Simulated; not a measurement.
Pulling on the B1–H2 bond in BFH4O (SMILES BF.O) (multiplicity 1 held, fragments rigid). Energies count from the point at 1.201 Å.
Geometry at that point (charge 0, multiplicity 1):
```xyz
7

B     -0.69712     0.24215     0.15348
H     -0.93346     0.39115     1.32104
H     -1.54977    -0.17853    -0.57953
F      0.15679     1.16837    -0.40105
O      0.34633    -1.19622     0.24625
H      1.12414    -0.97129     0.77640
H      0.66294    -1.39760    -0.64585
```

Signs of static correlation in cc-pVDZ, with CASSCF(2,2), from runs.

```json
[
 {"R (Å)": "0.960", "T1 of restricted CCSD": "0.011", "⟨S²⟩ of UHF": "0.000", "largest double amplitude of restricted CCSD": "0.027", "weight of the CASSCF reference in MRCISD": "0.903", "CASSCF natural occupations": "1.99 0.01"},
 {"R (Å)": "1.080", "T1 of restricted CCSD": "0.011", "⟨S²⟩ of UHF": "0.000", "largest double amplitude of restricted CCSD": "0.027", "weight of the CASSCF reference in MRCISD": "0.903", "CASSCF natural occupations": "1.99 0.01"},
 {"R (Å)": "1.201", "T1 of restricted CCSD": "0.011", "⟨S²⟩ of UHF": "0.000", "largest double amplitude of restricted CCSD": "0.027", "weight of the CASSCF reference in MRCISD": "0.903", "CASSCF natural occupations": "1.98 0.02"},
 {"R (Å)": "1.321", "T1 of restricted CCSD": "0.011", "⟨S²⟩ of UHF": "0.000", "largest double amplitude of restricted CCSD": "0.027", "weight of the CASSCF reference in MRCISD": "0.903", "CASSCF natural occupations": "1.98 0.02"},
 {"R (Å)": "1.441", "T1 of restricted CCSD": "0.011", "⟨S²⟩ of UHF": "0.000", "largest double amplitude of restricted CCSD": "0.040", "weight of the CASSCF reference in MRCISD": "0.903", "CASSCF natural occupations": "1.97 0.03"},
 {"R (Å)": "1.621", "T1 of restricted CCSD": "0.012", "⟨S²⟩ of UHF": "0.000", "largest double amplitude of restricted CCSD": "(withheld)", "weight of the CASSCF reference in MRCISD": "0.903", "CASSCF natural occupations": "1.95 0.05"},
 {"R (Å)": "1.801", "T1 of restricted CCSD": "0.013", "⟨S²⟩ of UHF": "0.000", "largest double amplitude of restricted CCSD": "0.101", "weight of the CASSCF reference in MRCISD": "0.903", "CASSCF natural occupations": "1.93 0.07"},
 {"R (Å)": "2.101", "T1 of restricted CCSD": "0.017", "⟨S²⟩ of UHF": "0.327", "largest double amplitude of restricted CCSD": "0.185", "weight of the CASSCF reference in MRCISD": "0.903", "CASSCF natural occupations": "1.87 0.13"},
 {"R (Å)": "2.401", "T1 of restricted CCSD": "0.024", "⟨S²⟩ of UHF": "0.682", "largest double amplitude of restricted CCSD": "0.261", "weight of the CASSCF reference in MRCISD": "0.904", "CASSCF natural occupations": "1.78 0.22"},
 {"R (Å)": "2.761", "T1 of restricted CCSD": "(withheld)", "⟨S²⟩ of UHF": "0.873", "largest double amplitude of restricted CCSD": "0.381", "weight of the CASSCF reference in MRCISD": "0.904", "CASSCF natural occupations": "1.63 0.37"},
 {"R (Å)": "3.241", "T1 of restricted CCSD": "0.060", "⟨S²⟩ of UHF": "0.965", "largest double amplitude of restricted CCSD": "0.569", "weight of the CASSCF reference in MRCISD": "0.904", "CASSCF natural occupations": "1.40 0.60"},
 {"R (Å)": "3.842", "T1 of restricted CCSD": "0.087", "⟨S²⟩ of UHF": "0.994", "largest double amplitude of restricted CCSD": "0.810", "weight of the CASSCF reference in MRCISD": "0.905", "CASSCF natural occupations": "1.19 0.81"}
]
```

### Question
Some entries are withheld; supply them.

### Answer

- 1.621, largest double amplitude of restricted CCSD: 0.073
- 2.761, T1 of restricted CCSD: 0.037

Doubts at one or more of the structures used: a restricted determinant that unrestricted orbitals would lower (R-CCSD(T)/cc-pVDZ); other coupled-cluster roots lie near (R-CCSD(T)/cc-pVDZ); T1 above 0.05 (R-CCSD(T)/cc-pVDZ, U-CCSD(T)/cc-pVDZ); a spin-contaminated determinant (U-CCSD(T)/cc-pVDZ).
